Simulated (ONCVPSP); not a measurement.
## Pseudopotential generation for fermium: ONCV, PBEsol, scalar-relativistic.

```
Element                 : Fm
Generator               : ONCVPSP 4.0.1
Type                    : optimised norm-conserving Vanderbilt (ONCV)
Functional              : PBEsol
Relativity              : scalar-relativistic
Frozen core             : [Xe] 4f14 5d10
Valence charge          : 22
Reference configuration : 5f12 6s2 6p6 7s2
Partial waves           : 6s+7s: rc 2.25 bohr, ncon 5, nbas 10, qcut 4.5 1/bohr, 2 projectors; 6p: rc 1.85 bohr, ncon 4, nbas 8, qcut 5.2 1/bohr, 2 projectors, debl 3.2 Ha; d scattering state at 0.11 Ha: rc 2.30 bohr, ncon 4, nbas 8, qcut 4.4 1/bohr, 1 projector; 5f: rc 1.60 bohr, ncon 5, nbas 9, qcut 8.6 1/bohr, 1 projector
Local potential         : polynomial inside 1.35 bohr (lpopt 3, dvloc0 4 Ha)
Core correction         : Teter function, fcfact 1.75, rcfact 1.8
```

In the d channel the program set the typed energies aside and used 0.050 Ha.

All-electron outer shells of the reference configuration (PBEsol, scalar-relativistic, ld1.x):

```tsv
shell	level (eV)	outermost node (bohr)	outermost maximum (bohr)
6s	-60.16	0.66	1.14
6p	-24.96	0.76	1.39
5f	-4.99	0.37	0.82
7s	-4.08	1.50	3.18
```

Results:

* Cutoffs needed: 110 Ha and 131 Ha (the cutoffs (Ha) at which the residual kinetic energy of the hardest occupied pseudo-wave falls to 1 and 0.1 mHa per electron)
* Ghost test: no bound ghost flagged; GHOST(+) flagged for s at 115.1 eV
* Largest excitation error: +19 meV (all-electron minus pseudo) for 5f11 6s2 6p6 7s0, out of 4 test configurations
* rms error of d²Exc/dni dnj: 4.54 mHa without and 2.10 mHa with the model core

Generation and tests took about 11 s on one core of a shared server CPU.
